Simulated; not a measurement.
An input meant for VTe₂ (charge 0, doublet).

```yaml
crystal:
  periodic: [false, false, false]
  atoms:
    - {symbol: V, position_ang: [-0.611674, -1.306364, 0.000482]}
    - {symbol: Te, position_ang: [-0.942864, 1.237882, -0.019454]}
    - {symbol: Te, position_ang: [1.554538, 0.068483, 0.018982]}
basis:
  gaussian: {orbitals: STO-3G}
magnetization: {spin_polarized: true, initial_magnetization: 4}
hamiltonian: {xc: {name: RPBE}, dispersion: d3bjatm}
output: {forces: true}
```

```sh
$ dft run in.yaml --threads 4 --pin off --events-out ev --progress --plain --max-ram 3916MiB
```

It prints (some lines left out):

```
Error: a molecule whose nuclei and cores have a total charge of 127 cannot have a net charge of 0 together with 4 unpaired electrons
```

Q: Something in this input is off. What?

A: The number of unpaired electrons doesn't fit the electron count. The program refused the input.

Cost: the calculation behind this (3 atoms in its input) lasted 0.05 s of wall time on 4 threads of Arm Neoverse V1. The host was shared, so the time is rough. The program was a development build.
